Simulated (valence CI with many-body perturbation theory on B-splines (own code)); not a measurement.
**Forbidden lines of Cf47+**

Calculated by relativistic CI+MBPT: five valence electrons over a frozen Dirac-Fock core [Kr] 4d10, radial functions for each j: 7 s, 7 p, 7 d, 7 f, 4 g, 2 h, with the one-electron correlation potential Σ1 (screened to all orders), the two-electron term Σ2, the three-electron term Σ3, Breit, model QED; selected single and double excitations, second order for the rest, scaled by the run's own slope (own B-spline code, finite nucleus).

No measured spectrum was set against this ion. As an estimate, large intervals hold to a few tenths of a per cent, small ones and those within an open d or f shell to about a per cent. Among the levels kept, up to 920 cm⁻¹ of a level comes from second order outside the variational space, and about a tenth of that is noise between levels of different J, which matters for small intervals. Only levels of the ground parity were solved; by the run's estimate the other parity begins above the list, which can be wrong where configurations are misplaced.

Lines 51 to 100 of 120 in falling wavelength, among levels below 932210 cm⁻¹, chosen from the decays that carry over 1 % of a level's rate. Wavelengths and rates use the calculated energies. Electric multipoles are in the length gauge, E1 and E2 with the static RPA response of the core. Weak lines are less certain than strong ones. Lines between different terms over intervals too small for the method are left out, as are lines whose strength nearly cancels. Where a level lies close to another of its J and parity, the split of strength between their lines is uncertain.

Levels are named by their leading jj configuration (3d3/2^4 stands for four electrons in 3d with j = 3/2), which in mixed levels can hold well under half, so a name can repeat and another be missing. Letters in brackets count levels of one name in rising energy.

```csv
λ vac (Å),Upper,Lower,Type,A (s⁻¹),Branch %
847.9,(4f5/2^3 4f7/2^2) J=9/2 [d],(4f5/2^4 4f7/2) J=11/2 [b],M1,4.17e+03,5.5
845.8,(4f5/2^4 4f7/2) J=7/2 [c],(4f5/2^4 4f7/2) J=9/2 [b],M1,1.49e+03,10.6
844.7,(4f5/2^3 4f7/2^2) J=11/2 [a],(4f5/2^4 4f7/2) J=11/2 [a],M1,2.98e+04,35.6
840.5,(4f5/2^3 4f7/2^2) J=13/2 [a],(4f5/2^4 4f7/2) J=13/2,M1,4.21e+04,62.9
807.7,(4f5/2^4 4f7/2) J=3/2 [b],(4f5/2^4 4f7/2) J=5/2 [a],M1,4.33e+02,12.6
803.2,(4f5/2^3 4f7/2^2) J=13/2 [a],(4f5/2^4 4f7/2) J=11/2 [a],M1,2.38e+04,35.5
784.8,(4f5/2^4 4f7/2) J=7/2 [a],(4f5/2^5) J=5/2,M1,8.40e+04,100.0
772.8,(4f5/2^3 4f7/2^2) J=11/2 [b],(4f5/2^4 4f7/2) J=9/2 [b],M1,6.35e+03,21.5
770.8,(4f5/2^3 4f7/2^2) J=7/2 [b],(4f5/2^4 4f7/2) J=7/2 [b],M1,6.48e+03,9.4
760.7,(4f5/2^3 4f7/2^2) J=15/2 [a],(4f5/2^4 4f7/2) J=15/2,M1,6.63e+04,88.8
759.7,(4f5/2^3 4f7/2^2) J=11/2 [a],(4f5/2^4 4f7/2) J=9/2 [a],M1,5.19e+04,62.1
751.0,(4f5/2^3 4f7/2^2) J=5/2 [b],(4f5/2^4 4f7/2) J=7/2 [b],M1,1.64e+04,15.0
729.9,(4f5/2^3 4f7/2^2) J=9/2 [b],(4f5/2^4 4f7/2) J=7/2 [b],M1,2.34e+04,34.8
716.6,(4f5/2^4 4f7/2) J=5/2 [a],(4f5/2^5) J=5/2,M1,7.32e+04,100.0
711.0,(4f5/2^4 4f7/2) J=7/2 [c],(4f5/2^4 4f7/2) J=7/2 [b],M1,5.37e+03,38.2
696.4,(4f5/2^3 4f7/2^2) J=3/2 [a],(4f5/2^4 4f7/2) J=1/2,M1,6.94e+04,56.7
693.0,(4f5/2^3 4f7/2^2) J=11/2 [c],(4f5/2^4 4f7/2) J=9/2 [b],M1,1.49e+04,23.1
690.6,(4f5/2^3 4f7/2^2) J=9/2 [c],(4f5/2^4 4f7/2) J=7/2 [b],M1,2.67e+04,59.5
681.5,(4f5/2^4 4f7/2) J=3/2 [a],(4f5/2^5) J=5/2,M1,4.43e+04,100.0
677.6,(4f5/2^3 4f7/2^2) J=5/2 [a],(4f5/2^4 4f7/2) J=3/2 [a],M1,4.67e+04,24.6
674.9,(4f5/2^3 4f7/2^2) J=17/2 [a],(4f5/2^4 4f7/2) J=15/2,M1,5.77e+04,99.9
667.6,(4f5/2^3 4f7/2^2) J=1/2 [a],(4f5/2^4 4f7/2) J=1/2,M1,1.91e+04,15.4
660.7,(4f5/2^3 4f7/2^2) J=15/2 [b],(4f5/2^4 4f7/2) J=13/2,M1,3.78e+04,98.7
660.5,(4f5/2^3 4f7/2^2) J=9/2 [b],(4f5/2^4 4f7/2) J=11/2 [a],M1,9.26e+02,1.4
646.1,(4f5/2^3 4f7/2^2) J=5/2 [a],(4f5/2^4 4f7/2) J=5/2 [a],M1,8.25e+04,43.5
635.5,(4f5/2^3 4f7/2^2) J=7/2 [b],(4f5/2^4 4f7/2) J=9/2 [a],M1,4.94e+04,71.5
631.4,(4f5/2^3 4f7/2^2) J=3/2 [a],(4f5/2^4 4f7/2) J=3/2 [a],M1,4.13e+04,33.7
628.2,(4f5/2^3 4f7/2^2) J=9/2 [c],(4f5/2^4 4f7/2) J=11/2 [a],M1,9.23e+03,20.6
622.3,(4f5/2^3 4f7/2^2) J=11/2 [b],(4f5/2^4 4f7/2) J=13/2,M1,3.99e+03,13.5
620.5,(4f5/2^3 4f7/2^2) J=9/2 [a],(4f5/2^4 4f7/2) J=7/2 [a],M1,1.50e+05,90.6
619.0,(4f5/2^4 4f7/2) J=1/2,(4f5/2^5) J=5/2,E2,6.22e+00,3.5
614.0,(4f5/2^3 4f7/2^2) J=13/2 [b],(4f5/2^4 4f7/2) J=13/2,M1,5.81e+03,14.9
607.6,(4f5/2^3 4f7/2^2) J=1/2 [a],(4f5/2^4 4f7/2) J=3/2 [a],M1,1.05e+05,84.6
607.4,(4f5/2^3 4f7/2^2) J=9/2 [b],(4f5/2^4 4f7/2) J=9/2 [a],M1,1.23e+04,18.3
603.9,(4f5/2^3 4f7/2^2) J=3/2 [a],(4f5/2^4 4f7/2) J=5/2 [a],M1,9.56e+03,7.8
601.6,(4f5/2^3 4f7/2^2) J=11/2 [b],(4f5/2^4 4f7/2) J=11/2 [a],M1,1.30e+04,44.1
599.9,(4f5/2^3 4f7/2^2) J=13/2 [c],(4f5/2^4 4f7/2) J=13/2,M1,3.12e+03,9.0
599.3,(4f5/2^3 4f7/2^2) J=9/2 [d],(4f5/2^4 4f7/2) J=7/2 [b],M1,4.20e+03,5.6
599.1,(4f5/2^3 4f7/2^2) J=5/2 [a],(4f5/2^4 4f7/2) J=7/2 [a],M1,5.93e+04,31.3
597.7,(4f5/2^3 4f7/2^2) J=5/2 [c],(4f5/2^4 4f7/2) J=7/2 [b],M1,1.10e+04,26.3
594.3,(4f5/2^4 4f7/2) J=7/2 [c],(4f5/2^4 4f7/2) J=9/2 [a],M1,2.20e+03,15.7
593.9,(4f5/2^3 4f7/2^2) J=13/2 [b],(4f5/2^4 4f7/2) J=11/2 [a],M1,8.24e+03,21.2
582.1,(4f5/2^3 4f7/2^2) J=7/2 [a],(4f5/2^4 4f7/2) J=5/2 [a],M1,8.69e+04,66.0
580.6,(4f5/2^3 4f7/2^2) J=13/2 [c],(4f5/2^4 4f7/2) J=11/2 [a],M1,1.72e+04,49.8
580.0,(4f5/2^3 4f7/2^2) J=9/2 [c],(4f5/2^4 4f7/2) J=9/2 [a],M1,4.43e+03,9.9
557.3,(4f5/2^3 4f7/2^2) J=11/2 [b],(4f5/2^4 4f7/2) J=9/2 [a],M1,3.96e+03,13.4
552.2,(4f5/2^3 4f7/2^2) J=11/2 [c],(4f5/2^4 4f7/2) J=11/2 [a],M1,7.25e+03,11.3
551.7,(4f5/2^3 4f7/2^2) J=9/2 [d],(4f5/2^4 4f7/2) J=11/2 [a],M1,3.46e+04,45.9
546.3,(4f5/2^3 4f7/2^2) J=17/2 [b],(4f5/2^4 4f7/2) J=15/2,M1,4.34e+01,55.7
543.7,(4f5/2^3 4f7/2^2) J=7/2 [a],(4f5/2^4 4f7/2) J=7/2 [a],M1,2.75e+04,20.9
```

Run time: the run behind this took 5.1 min of wall time on one thread of Intel Xeon at 2.3 GHz. The host was shared with other jobs, which can slow a run.
